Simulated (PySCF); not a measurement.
(Me2Al-mu-Cl)2

Geometry:
| atom | x (Å) | y (Å) | z (Å) |
| --- | --- | --- | --- |
| Al1 | -0.148 | 1.498 | 0.562 |
| C2 | -1.888 | 2.336 | 0.094 |
| C3 | 1.445 | 2.143 | 1.560 |
| Cl4 | 0.608 | 0.543 | -1.302 |
| Al5 | 0.147 | -1.501 | -0.550 |
| C6 | 1.879 | -2.356 | -0.082 |
| C7 | -1.441 | -2.124 | -1.572 |
| Cl8 | -0.596 | -0.546 | 1.323 |
| H9 | -2.423 | 2.694 | 0.978 |
| H10 | -2.581 | 1.672 | -0.437 |
| H11 | -1.756 | 3.214 | -0.547 |
| H12 | 1.198 | 2.421 | 2.589 |
| H13 | 2.264 | 1.417 | 1.628 |
| H14 | 1.872 | 3.042 | 1.106 |
| H15 | 2.406 | -2.724 | -0.968 |
| H16 | 1.741 | -3.230 | 0.562 |
| H17 | 2.583 | -1.698 | 0.441 |
| H18 | -1.276 | -2.080 | -2.654 |
| H19 | -1.677 | -3.169 | -1.351 |
| H20 | -2.358 | -1.554 | -1.380 |

The calculation used GIAO BP86/def2-SVP magnetisability, rotational g tensor and spin-rotation constants, non-relativistic, gas phase in PySCF. Geometry: GFN2-xTB.

**Question.** Give the nuclear spin-rotation constants along the inertial axes (H = +C I·J) beside the isotropic shieldings.

**Answer.** Rotational constants 1.2886, 0.7506, 0.7017 GHz. A star marks the isotopologue with that one atom substituted, in its own axes.
| atom | isotope | Caa (kHz) | Cbb (kHz) | Ccc (kHz) | mean (kHz) | σ (ppm) |
| --- | --- | --- | --- | --- | --- | --- |
| Al1 | 27Al | 0.895 | 0.273 | 0.455 | 0.541 | 430.5 |
| Cl4 | 35Cl | 0.159 | 0.130 | 0.086 | 0.125 | 907.9 |
| Al5 | 27Al | 0.895 | 0.273 | 0.455 | 0.541 | 430.5 |
| Cl8 | 35Cl | 0.160 | 0.129 | 0.090 | 0.126 | 905.3 |
| H9 | 1H | -0.089 | -0.082 | -0.033 | -0.068 | 31.9 |
| H10 | 1H | -0.080 | -0.026 | -0.086 | -0.064 | 31.6 |
| H11 | 1H | -0.107 | -0.079 | -0.026 | -0.071 | 31.9 |
| H12 | 1H | -0.098 | -0.080 | -0.030 | -0.069 | 31.9 |
| H13 | 1H | -0.082 | -0.024 | -0.087 | -0.064 | 31.6 |
| H14 | 1H | -0.097 | -0.082 | -0.028 | -0.069 | 31.9 |
| H15 | 1H | -0.087 | -0.083 | -0.033 | -0.068 | 31.9 |
| H16 | 1H | -0.108 | -0.079 | -0.025 | -0.071 | 31.9 |
| H17 | 1H | -0.081 | -0.025 | -0.086 | -0.064 | 31.6 |
| H18 | 1H | -0.138 | -0.073 | -0.013 | -0.075 | 31.9 |
| H19 | 1H | -0.047 | -0.084 | -0.054 | -0.061 | 31.9 |
| H20 | 1H | -0.091 | -0.029 | -0.077 | -0.066 | 31.6 |
| C2 | 13C* | 0.127 | 0.079 | 0.071 | 0.092 | 194.8 |

For the geometry as given, no vibrational averaging.

Timing: the PySCF run behind this (20 atoms in its input) took 81 s (wall time) on one thread of AMD EPYC 7R43, with a peak memory of 0.71 GiB. The host was shared, so the time is rough.
